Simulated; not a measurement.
The program was given this input:
Input:
```yaml
crystal:
  periodic: [false, false, false]
  atoms:
    - {symbol: N, position_ang: [-0.00000000, -0.00000000, -0.61623737]}
    - {symbol: O, position_ang: [0.00000000, 0.00000000, 0.53920770]}
basis:
  gaussian:
    orbitals: cc-pVDZ
hamiltonian:
  xc: pbe0
magnetization: {spin_polarized: true, initial_magnetization: 1}
scf: {lower_state_search: standard}
```

Task: Estimate the number of basis functions that PBE0/cc-pVDZ run with an electronic-structure code returns for this input.

Result: 28

Task: Estimate the total energy that PBE0/cc-pVDZ returns for this input.

Result: -129.7633 Eh

Task: What is the computed <S^2> (PBE0/cc-pVDZ)?

Result: 0.753
